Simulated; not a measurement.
Reactions of C3H10Ge (`C[CH](C)[GeH3]`).

Calculated with an electronic-structure code (gas phase, PBE0-D4/def2-TZVP geometries, no zero-point term in ΔE). CCSD(T)/CBS adds triple-zeta CCSD(T) − MP2 to the extrapolated MP2 energy (def2 sets, frozen cores). This one scheme is used for every species. Triplets are unrestricted, without spin–orbit coupling. Elements past krypton have def2 core potentials. For Br, Ga, Ge, I outer-core shells are correlated without core-valence functions, which leaves a few kJ/mol of doubt a bond. Scalar relativity is left out up to krypton. Each species was taken in one conformer, which may not be the lowest.

Order these by ΔE at CCSD(T)/CBS, lowest first. (An estimate is asked.)
A. `C[CH](C)[GeH3]` → `C[CH2][GeH3]` + `[CH2]` (triplet)
B. `C[CH](C)[GeH3]` + `C=C(N)I` → `C=C(I)NC` + `C[CH2][GeH3]`
C. `C[CH](C)[GeH3]` + `[SH][Ge][Cl]` → `C[S][Ge][Cl]` + `C[CH2][GeH3]`
D. `C[CH](C)[GeH3]` + `[OH][GaH][Cl]` → `CC(C)[O][GaH][Cl]` + GeH₄
E. `C[CH](C)[GeH3]` + HBr → `C[CH]([GeH3])Br` + CH₄
F. `C[CH](C)[GeH3]` → `C[CH](C)[GeH]` + H₂
G. `C[CH](C)[GeH3]` + `OC(O)O` → `OC(O)[O][GeH3]` + propane

G (-10.5 kcal/mol), E (-0.4 kcal/mol), C (+1.8 kcal/mol), B (+4.9 kcal/mol), D (+12.7 kcal/mol), F (+43.9 kcal/mol), A (+104.2 kcal/mol).

Largest T1 diagnostic: 0.014, for `C[S][Ge][Cl]`.

Wall-clock times of runs on species here (2 to 14 atoms): PBE0-D4/def2-TZVP relaxation (18 runs), 0.15 to 56 s each on 2 to 4 threads, plus one NVIDIA H100 GPU for 2 of the runs; PBE0-D4/def2-TZVP vibrational analysis (14 runs), 0.15 s to 12 min each on 2 to 4 threads. They ran on various AMD EPYC, Arm Neoverse and Intel Xeon processors (where recorded). Some hosts and some GPUs were shared, and the program was a development build.
